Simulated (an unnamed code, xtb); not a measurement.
One start, two levels: C2H6Cl2Si (intended: SMILES [SiH3][C@@H](Cl)CCl), all coordinates scaled by 1.20.

```xyz
11

Si     0.1389     1.4778    -1.0528
C     -0.4751     0.1123     0.6247
Cl    -2.5919    -0.1887     0.5153
C      0.4164    -1.4877     0.5108
Cl     0.0079    -2.7102     2.2201
H      1.8757     1.7757    -0.9628
H     -0.2492     0.7223    -2.5995
H     -0.7266     3.0088    -0.9109
H     -0.1803     0.7108     1.7783
H      1.7320    -1.2756     0.4673
H      0.0523    -2.1454    -0.5904
```
Charge 0, spin multiplicity 1.

With GFN2-xTB as run in xtb the first stationary point (minimum) lies 158.3 kcal/mol below the start; the intended bonds are there; point group C1.

### Question
What does PBE0/def2-TZVP, restricted (unnamed code) give from the same start?

### Answer
The same connectivity: the first stationary point (minimum) lies 162.6 kcal/mol below the start; the intended bonds are there; point group C1.
Distances (Å): Si1–C2 1.899, Si1–H6 1.489, Si1–H7 1.483, Si1–H8 1.481, C2–Cl3 1.791, C2–C4 1.505, C2–H9 1.092, C4–Cl5 1.784, C4–H10 1.092, C4–H11 1.090; angles (°): C2–Si1–H6 108.9, C2–Si1–H7 108.9, C2–Si1–H8 108.8, H6–Si1–H7 109.5, H6–Si1–H8 109.9, H7–Si1–H8 110.8, Si1–C2–Cl3 106.7, Si1–C2–C4 112.8, Si1–C2–H9 109.6, Cl3–C2–C4 111.5, Cl3–C2–H9 106.1, C4–C2–H9 109.9, C2–C4–Cl5 113.2, C2–C4–H10 109.6 (the first ones only).  Bonds are judged by distance (1.2 times the sum of covalent radii, 1.32 for bridging hydrogen, 1.5 where pieces are held stiffly; atoms across a flat four-ring of two O, N, S or halogen bridges, and doubly bridged s-block atoms, are not joined).
